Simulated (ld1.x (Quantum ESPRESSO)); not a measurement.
# Scattering properties, PAW potential for nitrogen

```
Element                 : nitrogen (N)
Generator               : ld1.x (Quantum ESPRESSO) 7.5
Type                    : PAW
Functional              : PBEsol
Relativity              : scalar-relativistic
Frozen core             : [He]
Valence charge          : 5
Reference configuration : 2s2 2p1 (charge +2)
Partial waves           : 2s (bound): rcut 0.60, rcutus 0.70 bohr; 2s channel at -2.7 Ry: rcut 0.60, rcutus 0.70 bohr; 2p (bound): rcut 1.70, rcutus 2.30 bohr; 2p channel at -1.95 Ry: rcut 1.70, rcutus 2.30 bohr; 3d channel at 0.05 Ry: rcut 1.50, rcutus 1.70 bohr; 3d channel at 1.55 Ry: rcut 1.50, rcutus 1.70 bohr
Local potential         : all-electron potential smoothed inside 1.15 bohr (lloc = -2)
Core correction         : Bessel-smoothed model core inside 0.65 bohr
Augmentation charge     : BESSEL, radius 0.45 bohr
```

The phase is arctan(r·u′/u) with u = r·R(r), unwrapped; energies in Ry, scanned from -6 to 5 Ry. A pole is an energy at which the radial function vanishes at the test radius. The pseudo phase is shifted by a multiple of π to meet the all-electron one at the reference energy, and phase errors are pseudo minus all-electron; the curves can meet again beyond the range given. Levels narrower than the energy grid can be missing from the lists of poles.

```csv
channel,radius (bohr),reference energy (Ry),"poles, all-electron","poles, pseudo",unbroken range about the reference energy with phases within 0.05 rad,phase error 1 Ry above the reference energy (rad)
s,2.48,-3.60,"-3.45, 2.78","-3.45, 2.78",the whole range,-0.000
p,2.48,-2.75,"-2.59, 2.69","-2.59, 0.55",below -0.9,-0.000
d,2.48,0.05,1.44,1.44,the whole range,+0.000
```

Phases in the p channel:

```csv
E (Ry),all-electron,pseudo
-6.00,1.376,1.372
-5.74,1.369,1.365
-5.48,1.362,1.358
-5.22,1.354,1.349
-4.96,1.344,1.340
-4.70,1.333,1.328
-4.44,1.319,1.315
-4.18,1.302,1.298
-3.92,1.279,1.275
-3.66,1.246,1.242
-3.40,1.189,1.185
-3.14,1.049,1.044
-2.88,-0.002,-0.007
-2.62,-1.536,-1.536
-2.36,-1.716,-1.717
-2.10,-1.794,-1.794
-1.84,-1.850,-1.850
-1.58,-1.905,-1.906
-1.32,-1.968,-1.975
-1.06,-2.050,-2.073
-0.80,-2.168,-2.247
-0.54,-2.355,-2.642
-0.28,-2.676,-3.546
-0.02,-3.190,-4.262
0.24,-3.732,-4.549
0.50,-4.089,-4.693
0.76,-4.295,-4.785
1.02,-4.420,-4.857
1.28,-4.504,-4.922
1.54,-4.564,-4.987
1.80,-4.609,-5.059
2.06,-4.645,-5.145
2.32,-4.676,-5.254
2.58,-4.702,-5.403
2.84,-4.726,-5.611
3.10,-4.748,-5.902
3.36,-4.770,-6.266
3.62,-4.792,-6.629
3.88,-4.814,-6.918
4.14,-4.839,-7.123
4.40,-4.866,-7.265
4.66,-4.899,-7.367
4.92,-4.938,-7.442
```

The calculation behind this took 2.7 s of wall time on one thread (processor not recorded).
